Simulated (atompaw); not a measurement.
## Plane-wave convergence, PAW (atompaw) potential for boron (B)

atompaw 4.2.0.5 input, output lines left out:

```
B 5
GGA-PBE scalarrelativistic loggrid 1500 logderivrange -3 5 201
2 2 0 0 0 0
2 0 1.75
2 1 1.25
0 0 0
c
v
v
1
3.00 2.65 2.50 2.55
y
1.4
n
y
5.26
n
custom rrkj gramschmidtortho besselshape
bessel
3.00
3.00
3.00
3.00
```

The pseudo-atom Hamiltonian at the reference potential is diagonalised in spherical Bessel functions j_l(qr) that vanish at 20 bohr, with q² up to the cutoff. All-electron valence levels (Ry): 2s -0.7035, 2p -0.2740.

Q: How do the lowest levels (Ry) of each channel move with the cutoff, and are there ghosts?

A:

```csv
cutoff (Ry),s #1,s #2,p #1,d #1,d #2,f #1,f #2,Σ f·Δε (mRy)
8,-0.7035,-0.0144,-0.2737,0.0654,0.1594,0.1125,0.2429,0.4
10,-0.7035,-0.0144,-0.2739,0.0654,0.1594,0.1125,0.2429,0.1
12,-0.7035,-0.0144,-0.2739,0.0654,0.1594,0.1125,0.2429,0.1
400,-0.7035,-0.0144,-0.2740,0.0654,0.1594,0.1125,0.2429,0.0
```

Result: no extra level below or beside the all-electron valence levels (s, p, d, f tested); 10 mRy is reached at 6 Ry and 1 mRy at 8 Ry.

The atompaw run behind this took 0.56 s of wall time on one thread (processor not recorded).
